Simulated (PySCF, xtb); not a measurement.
Al(H)(Me)(Et) (C₃H₉Al), SMILES C[CH2][AlH][CH3]. One conformer was computed; it need not be the lowest.

Harmonic wavenumbers (cm⁻¹) from GFN2-xTB (xtb) at its own minimum, in rising order: 24, 49, 104, 143, 181, 366, 451, 482, 571, 635, 643, 708, 898, 959, 1023, 1212, 1220, 1298, 1403, 1444, 1452, 1471, 1494, 1495, 1731, 2860, 2884, 2910, 2913, 2925, 2976, 2984, 2994.

Question: What does PBE-D3(BJ)/def2-SVP (PySCF) give at its own minimum? (Estimate from the structure and the level; the computed values follow.)

Answer: 28, 50, 115, 175, 247, 347, 504, 506, 600, 645, 657, 743, 890, 927, 1020, 1162, 1169, 1195, 1346, 1367, 1375, 1375, 1421, 1431, 1834, 2933, 2954, 2956, 2971, 3029, 3040, 3043, 3067. Paired by order, the mean absolute difference is 50 cm⁻¹ and the zero-point energies are 64.2 and 64.5 kcal/mol.
